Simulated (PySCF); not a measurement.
**Predicted spectroscopic data**

Level of theory: geometry from GFN2-xTB, shielding tensors at PBE0/pcSseg-1 (GIAO), couplings computed with B3LYP/pcJ-1 (spin–dipole term left out of most H,H and C,H couplings), in PySCF 2.14 (no relativistic terms, averaged over atoms made equivalent by symmetry, fast rotation or ring inversion, no solvent, a single conformation).

δ = σ(ref) − σ, references computed at the same level: TMS for 1H (σref 31.72) and 13C (σref 186.93). Multiplet labels drop J under 1 Hz and among equivalent protons, and merge close values. Unscaled 3J(H,H) run several per cent high. Splittings of carbon signals by F and P are missing where no couplings were computed. Where no couplings were computed, multiplicities follow the n + 1 count of equivalent neighbours, and m marks all less simple cases (inequivalent or close neighbours, rings, F or P nearby). Shifts are as computed. Against solution values, carbons near 30 ppm lie about +3 ppm off and those near 130 ppm about +5 ppm. Of 1211 compounds with measured shifts, 218 miss one by over three times the rms of a fit or turn the order of signals round; such compounds aren't used in these exercises.

Compound 1 (C5H4O2). 1H NMR (400 MHz, computed): δ 10.00 (s, 1H), 7.74 (d, J = 4.4 Hz, 1H), 7.69 (d, J = 2.1 Hz, 1H), 6.91 (dd, J = 4.4, 2.1 Hz, 1H). 13C{1H} NMR (computed): δ 182.3, 160.3, 152.6, 124.6, 119.8. Structure: SMILES C(=O)c1ccco1.

Compound 2 (C5H10FNSi2). 1H NMR (400 MHz, computed): δ 7.49 (m, 1H), 4.45 (m, 1H), 4.33 (m, 1H), 4.14 (d, 3H), 2.01 (m, 1H), 0.58 (m, 3H). 13C{1H} NMR (computed): δ 168.6, 122.7, 108.4, 7.5, -7.6. Structure: SMILES C[SiH2][C@@H]([SiH3])/C(C#N)=C\F.

Wall-clock times: PBE0/pcSseg-1 NMR shielding (2 runs, 11 to 19 atoms), 14 to 28 s each; B3LYP/pcJ-1 indirect spin-spin coupling (11 atoms), 30 s. They ran on one thread of AMD EPYC 9R45 (where recorded). This isn't a like-for-like benchmark. Some hosts were shared with other jobs.
